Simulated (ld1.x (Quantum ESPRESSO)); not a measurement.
**How hard is this H (Z = 1) PAW potential?**

- Element: H
- Generator: ld1.x (Quantum ESPRESSO) 7.5
- Type: PAW
- Functional: PBE
- Relativity: scalar-relativistic
- Frozen core: none
- Valence charge: 1
- Reference configuration: 1s1
- Partial waves: 1s (bound): rcut 0.90, rcutus 1.05 bohr; 1s channel at 0.7 Ry: rcut 0.90, rcutus 1.05 bohr; 2p channel at -0.1 Ry: rcut 0.75, rcutus 1.05 bohr
- Local potential: all-electron potential smoothed inside 0.80 bohr (lloc = -1)
- Core correction: none
- Augmentation charge: PSQ, inside the norm-conserving radii

The pseudo-atom Hamiltonian at the reference potential is diagonalised in spherical Bessel functions j_l(qr) that vanish at 20 bohr, with q² up to the cutoff. All-electron valence levels (Ry): 1s -0.4772.

Task: How do the lowest levels (Ry) of each channel move with the cutoff, and are there ghosts?

Result:

```
cutoff (Ry)     s #1    s #2    p #1    d #1    d #2    f #1  Σ f·Δε (mRy)
          8  -0.4322  0.0122  0.0294  0.0773  0.1847  0.1194          45.0
         12  -0.4557  0.0110  0.0294  0.0773  0.1847  0.1194          21.5
         18  -0.4698  0.0103  0.0294  0.0773  0.1847  0.1194           7.4
         25  -0.4745  0.0100  0.0294  0.0773  0.1847  0.1194           2.7
         35  -0.4768  0.0099  0.0294  0.0773  0.1847  0.1194           0.4
         45  -0.4771  0.0099  0.0294  0.0773  0.1847  0.1194           0.1
        400  -0.4772  0.0099  0.0294  0.0773  0.1847  0.1194           0.0
```

Result: no extra level below or beside the all-electron valence levels (s, p, d, f tested); 10 mRy is reached at 18 Ry and 1 mRy at 35 Ry.

Timing: the calculation behind this took 0.56 s on one thread (processor not recorded).
